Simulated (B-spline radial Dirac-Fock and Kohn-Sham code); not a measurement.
Method: Dirac-Fock orbitals of the configuration average with a finite nucleus. Computed with a B-spline atomic structure program.

Question: This computed X-ray form factor belongs to an atom or ion in its tabulated ground configuration. Which?

```
sin θ/λ (Å⁻¹)      f₀
         0.09  66.483
         0.14  65.763
         0.16  65.394
          0.2  64.523
         0.55  52.008
            1  35.230
         1.49  23.791
         2.22  15.735
         6.02   5.043
```

Answer: Pa²⁴⁺, with 67 electrons in [Kr] 4d10 4f14 5s2 5p5. f₀ tends to the number of electrons as s goes to zero, which the first rows give only roughly, and the rate of fall reflects the nuclear charge, 91.

Question: This computed X-ray form factor belongs to an atom or ion in its tabulated ground configuration. Which?

| sin θ/λ (Å⁻¹) | f₀ |
| --- | --- |
| 0.05 | 14.997 |
| 0.1 | 14.988 |
| 0.3 | 14.891 |
| 0.35 | 14.852 |
| 0.4 | 14.808 |
| 0.45 | 14.757 |
| 1.6 | 12.398 |
| 2 | 11.300 |
| 5 | 5.826 |

Answer: Rn⁷¹⁺, with 15 electrons in [Ne] 3s2 3p3. f₀ tends to the number of electrons as s goes to zero, which the first rows give only roughly, and the rate of fall reflects the nuclear charge, 86.

Question: This computed X-ray form factor belongs to an atom or ion in its tabulated ground configuration. Which?

```tsv
sin θ/λ (Å⁻¹)	f₀
0.1	2.000
0.35	1.997
0.45	1.995
0.6	1.992
0.7	1.989
1.8	1.928
2	1.911
2.5	1.864
3	1.809
```

Answer: Tc⁴¹⁺, with 2 electrons in 1s2. f₀ tends to the number of electrons as s goes to zero, which the first rows give only roughly, and the rate of fall reflects the nuclear charge, 43.

Question: This computed X-ray form factor belongs to an atom or ion in its tabulated ground configuration. Which?

| sin θ/λ (Å⁻¹) | f₀ |
| --- | --- |
| 0.05 | 75.831 |
| 0.1 | 72.867 |
| 0.5 | 45.729 |
| 0.8 | 33.307 |
| 1 | 27.321 |
| 1.2 | 22.787 |
| 1.8 | 15.677 |
| 2.5 | 11.757 |
| 3 | 9.370 |

Answer: Ir, with 77 electrons in [Xe] 4f14 5d7 6s2. f₀ tends to the number of electrons as s goes to zero, which the first rows give only roughly, and the rate of fall reflects the nuclear charge, 77.

Question: This computed X-ray form factor belongs to an atom or ion in its tabulated ground configuration. Which?

```tsv
sin θ/λ (Å⁻¹)	f₀
0.1	56.570
0.15	56.039
0.25	54.391
0.45	49.181
1	30.889
1.2	25.676
1.6	18.972
1.8	17.008
2	15.569
```

Answer: Bi²⁶⁺, with 57 electrons in [Kr] 4d10 4f11. f₀ tends to the number of electrons as s goes to zero, which the first rows give only roughly, and the rate of fall reflects the nuclear charge, 83.
